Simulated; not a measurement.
Relaxation of C3H8Si (intended: SMILES C/C=C\[SiH3]; torsions set: H5-C1-C2-C3 = 120 deg, C2-C3-Si4-H10 = -60 deg). Method: PBE0/def2-TZVP, restricted as run.

Input:
```yaml
crystal:
  periodic: [false, false, false]
  atoms:
    - { symbol: C, position_ang: [0.8644, -0.8446, 1.0727] }
    - { symbol: C, position_ang: [0.6857, 0.619, 0.79] }
    - { symbol: C, position_ang: [-0.1098, 1.0951, -0.1807] }
    - { symbol: Si, position_ang: [-1.111, 0.0289, -1.3231] }
    - { symbol: H, position_ang: [1.9325, -1.1206, 0.9495] }
    - { symbol: H, position_ang: [0.5575, -1.0722, 2.1152] }
    - { symbol: H, position_ang: [0.2586, -1.4471, 0.3636] }
    - { symbol: H, position_ang: [1.2309, 1.3284, 1.4058] }
    - { symbol: H, position_ang: [-0.1821, 2.1692, -0.318] }
    - { symbol: H, position_ang: [-0.2137, -0.8565, -2.08] }
    - { symbol: H, position_ang: [-1.8597, 0.8822, -2.2575] }
    - { symbol: H, position_ang: [-2.0534, -0.7816, -0.5376] }
basis:
  gaussian: { orbitals: def2-TZVP }
hamiltonian:
  xc: pbe0
magnetization:
  spin_polarized: false
relax:
  f_tol: 0.004
  max_steps: 150
  escape_saddle: false
```

Output:

```
[...]
integrals: 0.09 GiB planned
1160 factors; their error is unknown
mean field: 0.83 GiB planned
mean field evaluation 1: about -11104.8484 eV, gradient 5.6e1 eV
mean field evaluation 2: about -11101.4239 eV, gradient 6.4e1 eV
mean field evaluation 4: about -11112.2739 eV, gradient 3.6e0 eV
mean field evaluation 8: about -11112.3039 eV, gradient 4.3e-2 eV
mean field evaluation 16: about -11112.3274 eV, gradient 2.2e-5 eV
mean field -11112.32737842 eV, -408.3704989508 hartree, gradient 2.2e-5 eV, S^2 0.000000; 0 other end points of the search recorded, 0 dependent functions left out
the calculation of the forces begins
reference -11112.32741138 eV, -408.3705001622 hartree; 20, 20 occupied and 158, 158 virtual orbitals, 1160 factors
relax step   1: F+E_penalty+E_count = -11112.32737842 eV  Δ(F+E_penalty+E_count) = +0.000e0 eV  max|allowed force component| = 5.433e-1 eV/Å  Δτ_max = 0.0000 Å  (27 SCF iters, accepted)
these checks for a lower state are left out or cut short: starts, cluster_reference, orbital_swaps, neighbouring_geometries, increment
integrals: 0.09 GiB planned
1160 factors; their error is unknown
mean field: 0.83 GiB planned
mean field -11112.38195928 eV, -408.3725047606 hartree, gradient 8.9e-6 eV, S^2 0.000000; 0 other end points of the search recorded, 0 dependent functions left out
the calculation of the forces begins
reference -11112.38199239 eV, -408.3725059773 hartree; 20, 20 occupied and 158, 158 virtual orbitals, 1160 factors
relax step   2: F+E_penalty+E_count = -11112.38195928 eV  Δ(F+E_penalty+E_count) = -5.458e-2 eV  max|allowed force component| = 1.721e-1 eV/Å  Δτ_max = 0.0788 Å  (31 SCF iters, accepted)
these checks for a lower state are left out or cut short: starts, cluster_reference, orbital_swaps, neighbouring_geometries, increment
integrals: 0.09 GiB planned
1160 factors; their error is unknown
mean field: 0.83 GiB planned
mean field -11112.38751577 eV, -408.3727089579 hartree, gradient 8.9e-6 eV, S^2 0.000000; 0 other end points of the search recorded, 0 dependent functions left out
the calculation of the forces begins
reference -11112.38754898 eV, -408.3727101783 hartree; 20, 20 occupied and 158, 158 virtual orbitals, 1160 factors
relax step   3: F+E_penalty+E_count = -11112.38751577 eV  Δ(F+E_penalty+E_count) = -5.556e-3 eV  max|allowed force component| = 3.201e-2 eV/Å  Δτ_max = 0.0349 Å  (31 SCF iters, accepted)
these checks for a lower state are left out or cut short: starts, cluster_reference, orbital_swaps, neighbouring_geometries, increment
integrals: 0.09 GiB planned
1160 factors; their error is unknown
mean field: 0.83 GiB planned
mean field evaluation 32: about -11112.3617 eV, gradient 8.0e-1 eV
mean field -11112.38785918 eV, -408.3727215779 hartree, gradient 8.8e-6 eV, S^2 0.000000; 0 other end points of the search recorded, 0 dependent functions left out
the calculation of the forces begins
reference -11112.38789244 eV, -408.3727228002 hartree; 20, 20 occupied and 158, 158 virtual orbitals, 1160 factors
relax step   4: F+E_penalty+E_count = -11112.38785918 eV  Δ(F+E_penalty+E_count) = -3.434e-4 eV  max|allowed force component| = 2.567e-2 eV/Å  Δτ_max = 0.0154 Å  (31 SCF iters, accepted)
these checks for a lower state are left out or cut short: starts, cluster_reference, orbital_swaps, neighbouring_geometries, increment
integrals: 0.09 GiB planned
1160 factors; their error is unknown
mean field: 0.83 GiB planned
mean field -11112.38813349 eV, -408.3727316587 hartree, gradient 8.8e-6 eV, S^2 0.000000; 0 other end points of the search recorded, 0 dependent functions left out
the calculation of the forces begins
reference -11112.38816677 eV, -408.3727328816 hartree; 20, 20 occupied and 158, 158 virtual orbitals, 1160 factors
relax step   5: F+E_penalty+E_count = -11112.38813349 eV  Δ(F+E_penalty+E_count) = -2.743e-4 eV  max|allowed force component| = 1.206e-2 eV/Å  Δτ_max = 0.0074 Å  (32 SCF iters, accepted)
these checks for a lower state are left out or cut short: starts, cluster_reference, orbital_swaps, neighbouring_geometries, increment
integrals: 0.09 GiB planned
1160 factors; their error is unknown
mean field: 0.83 GiB planned
mean field -11112.38814593 eV, -408.3727321159 hartree, gradient 8.8e-6 eV, S^2 0.000000; 0 other end points of the search recorded, 0 dependent functions left out
the calculation of the forces begins
reference -11112.38817923 eV, -408.3727333393 hartree; 20, 20 occupied and 158, 158 virtual orbitals, 1160 factors
relax step   6: F+E_penalty+E_count = -11112.38814593 eV  Δ(F+E_penalty+E_count) = -1.244e-5 eV  max|allowed force component| = 2.605e-2 eV/Å  Δτ_max = 0.0042 Å  (32 SCF iters, accepted)
these checks for a lower state are left out or cut short: starts, cluster_reference, orbital_swaps, neighbouring_geometries, increment
integrals: 0.09 GiB planned
1160 factors; their error is unknown
mean field: 0.83 GiB planned
mean field -11112.38817228 eV, -408.3727330839 hartree, gradient 8.8e-6 eV, S^2 0.000000; 0 other end points of the search recorded, 0 dependent functions left out
the calculation of the forces begins
reference -11112.38820557 eV, -408.3727343073 hartree; 20, 20 occupied and 158, 158 virtual orbitals, 1160 factors
relax step   7: F+E_penalty+E_count = -11112.38817228 eV  Δ(F+E_penalty+E_count) = -2.634e-5 eV  max|allowed force component| = 5.659e-3 eV/Å  Δτ_max = 0.0013 Å  (32 SCF iters, accepted)
these checks for a lower state are left out or cut short: starts, cluster_reference, orbital_swaps, neighbouring_geometries, increment
integrals: 0.09 GiB planned
1160 factors; their error is unknown
mean field: 0.83 GiB planned
mean field evaluation 64: about -11112.3882 eV, gradient 5.0e-3 eV
mean field -11112.38817290 eV, -408.3727331067 hartree, gradient 8.8e-6 eV, S^2 0.000000; 0 other end points of the search recorded, 0 dependent functions left out
the calculation of the forces begins
reference -11112.38820619 eV, -408.3727343301 hartree; 20, 20 occupied and 158, 158 virtual orbitals, 1160 factors
relax step   8: F+E_penalty+E_count = -11112.38817290 eV  Δ(F+E_penalty+E_count) = -6.198e-7 eV  max|allowed force component| = 2.699e-3 eV/Å  Δτ_max = 0.0006 Å  (32 SCF iters, accepted)
integrals: 0.09 GiB planned
1160 factors; their error is unknown
mean field: 0.83 GiB planned
mean field -11112.38817290 eV, -408.3727331067 hartree, gradient 8.8e-6 eV, S^2 0.000000; 1 other end points of the search recorded, 0 dependent functions left out
the calculation of the forces begins
reference -11112.38820619 eV, -408.3727343301 hartree; 20, 20 occupied and 158, 158 virtual orbitals, 1160 factors
Total energy: -11112.38820619 eV, -408.3727343301 hartree
Atom 0 at     0.899820    -0.834343     1.108611 Å, force     0.000231    -0.001891     0.000259 eV/Å
Atom 1 at     0.678160     0.600874     0.780016 Å, force     0.000599    -0.000259     0.000681 eV/Å
Atom 2 at    -0.113247     1.074663    -0.183235 Å, force    -0.001084     0.002699    -0.001309 eV/Å
Atom 3 at    -1.136313     0.045870    -1.354440 Å, force     0.000432    -0.001338     0.000202 eV/Å
Atom 4 at     1.959675    -1.092866     1.016579 Å, force    -0.000103    -0.000207     0.000427 eV/Å
Atom 5 at     0.617571    -1.041614     2.145890 Å, force     0.000264    -0.000175     0.000084 eV/Å
Atom 6 at     0.329865    -1.504495     0.461674 Å, force     0.000214     0.001930    -0.000037 eV/Å
Atom 7 at     1.227812     1.307566     1.402203 Å, force     0.000402     0.000361     0.000358 eV/Å
Atom 8 at    -0.167043     2.155660    -0.296071 Å, force     0.000523     0.000026     0.000625 eV/Å
Atom 9 at    -0.292733    -0.867908    -2.174007 Å, force    -0.000544    -0.000398    -0.000915 eV/Å
Atom 10 at    -1.872475     0.951693    -2.275099 Å, force     0.000090    -0.000181     0.000144 eV/Å
Atom 11 at    -2.131191    -0.794900    -0.632221 Å, force    -0.001025    -0.000568    -0.000520 eV/Å
Dipole moment:     0.170056     0.006435     0.202072 e Å
```

Vibrations at the relaxed geometry, end of the output:

```
Atom 4 at     1.959675    -1.092866     1.016579 Å, force    -0.000103    -0.000208     0.000427 eV/Å
Atom 5 at     0.617571    -1.041614     2.145890 Å, force     0.000264    -0.000175     0.000083 eV/Å
Atom 6 at     0.329865    -1.504495     0.461674 Å, force     0.000223     0.001919    -0.000026 eV/Å
Atom 7 at     1.227812     1.307567     1.402203 Å, force     0.000401     0.000360     0.000357 eV/Å
Atom 8 at    -0.167044     2.155660    -0.296071 Å, force     0.000524     0.000021     0.000627 eV/Å
Atom 9 at    -0.292733    -0.867908    -2.174007 Å, force    -0.000550    -0.000402    -0.000920 eV/Å
Atom 10 at    -1.872475     0.951693    -2.275099 Å, force     0.000090    -0.000182     0.000143 eV/Å
Atom 11 at    -2.131191    -0.794900    -0.632220 Å, force    -0.001028    -0.000571    -0.000527 eV/Å
Dipole moment:     0.170056     0.006435     0.202072 e Å
Vibrations: -9.11 147.51 172.15 317.94 479.65 619.72 623.20 724.47 757.90 930.28 942.52 945.26 952.36 1011.22 1067.02 1075.62 1242.63 1377.10 1409.62 1463.64 1474.10 1693.19 2208.07 2211.24 2228.42 3037.20 3094.63 3114.52 3131.85 3154.79 cm⁻¹, zero-point energy 2.579356 eV
```

Outcome: the intended bonds are there; very flat minimum (lowest mode 9i cm⁻¹, too small to tell from zero; its symmetry is not resolved). Bonds are judged by distance (1.2 times the sum of covalent radii, 1.32 for bridging hydrogen, 1.5 where pieces are held stiffly; atoms across a flat four-ring of two O, N, S or halogen bridges, and doubly bridged s-block atoms, are not joined).
